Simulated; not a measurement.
Relaxation of CH$_{5}$BO$_{2}$Si (10 atoms, charge 0, multiplicity 1), to a largest force component of 0.02 eV/Å in at most 50 steps.

Method: RKS PBE-D4/6-31G.

```xyz
10
Properties=species:S:1:pos:R:3:forces:R:3
O 0.238 -2.659 0.194 1.43 -2.43 -0.35
C 0.217 -1.371 0.358 6.01 0.37 0.67
O 0.721 -0.841 1.518 0.52 1.09 1.61
B -0.267 -0.406 -0.748 -0.29 -1.73 2.60
Si -0.311 1.505 -0.531 1.05 0.30 0.04
H 1.121 -1.435 2.252 -1.09 0.10 -1.26
H -0.779 -1.496 -0.066 -6.84 1.41 -2.34
H 1.115 1.979 -0.353 0.01 0.21 0.03
H -0.896 2.173 -1.656 -0.64 0.92 -1.16
H -1.090 1.872 0.704 -0.15 -0.26 0.16
```

Where does it end, and by what steps?

The forces met the threshold. The force dipped under the threshold on the way, but the program's further checks kept it going. Limits of this set-up: no polarisation functions. After 21 steps the energy has fallen by 5.264 eV; O1 moved furthest, 1.18 Å. Parted: C2–H7.

```json
{"step": "0", "energy less start (eV)": "0.0000", "largest force component (eV/Å)": "6.840", "accepted": "yes"}
{"step": "1", "energy less start (eV)": "-1.5652", "largest force component (eV/Å)": "4.285", "accepted": "yes"}
{"step": "2", "energy less start (eV)": "-2.9282", "largest force component (eV/Å)": "2.685", "accepted": "yes"}
{"step": "3", "energy less start (eV)": "-3.9022", "largest force component (eV/Å)": "2.040", "accepted": "yes"}
{"step": "4", "energy less start (eV)": "-4.4617", "largest force component (eV/Å)": "1.095", "accepted": "yes"}
{"step": "5", "energy less start (eV)": "-4.8847", "largest force component (eV/Å)": "0.709", "accepted": "yes"}
{"step": "6", "energy less start (eV)": "-5.1191", "largest force component (eV/Å)": "0.556", "accepted": "yes"}
{"step": "7", "energy less start (eV)": "-5.2086", "largest force component (eV/Å)": "0.449", "accepted": "yes"}
{"step": "8", "energy less start (eV)": "-5.2416", "largest force component (eV/Å)": "0.207", "accepted": "yes"}
{"step": "9", "energy less start (eV)": "-5.2332", "largest force component (eV/Å)": "0.829", "accepted": "no"}
{"step": "10", "energy less start (eV)": "-5.2534", "largest force component (eV/Å)": "0.267", "accepted": "yes"}
{"step": "11", "energy less start (eV)": "-5.2589", "largest force component (eV/Å)": "0.135", "accepted": "yes"}
{"step": "12", "energy less start (eV)": "-5.2610", "largest force component (eV/Å)": "0.085", "accepted": "yes"}
{"step": "13", "energy less start (eV)": "-5.2626", "largest force component (eV/Å)": "0.050", "accepted": "yes"}
{"step": "14", "energy less start (eV)": "-5.2630", "largest force component (eV/Å)": "0.054", "accepted": "yes"}
{"step": "15", "energy less start (eV)": "-5.2633", "largest force component (eV/Å)": "0.028", "accepted": "yes"}
{"step": "16", "energy less start (eV)": "-5.2635", "largest force component (eV/Å)": "0.020", "accepted": "yes"}
{"step": "17", "energy less start (eV)": "-5.2636", "largest force component (eV/Å)": "0.020", "accepted": "yes"}
{"step": "18", "energy less start (eV)": "-5.2638", "largest force component (eV/Å)": "0.025", "accepted": "yes"}
{"step": "19", "energy less start (eV)": "-5.2639", "largest force component (eV/Å)": "0.029", "accepted": "yes"}
{"step": "20", "energy less start (eV)": "-5.2639", "largest force component (eV/Å)": "0.024", "accepted": "yes"}
{"step": "21", "energy less start (eV)": "-5.2640", "largest force component (eV/Å)": "0.009", "accepted": "yes"}
```

```xyz
10
Properties=species:S:1:pos:R:3
O 1.090 -1.975 -0.255
C 0.417 -1.344 0.602
O 0.643 -1.422 1.957
B -0.693 -0.433 0.015
Si -0.300 1.473 -0.544
H 1.402 -2.042 2.146
H -1.769 -0.921 -0.209
H 1.141 1.890 -0.347
H -0.685 1.708 -1.993
H -1.175 2.387 0.301
```

The run took 56 s on 1 thread of Arm Neoverse V2, with other jobs on the host, peak memory 0.15 GiB.
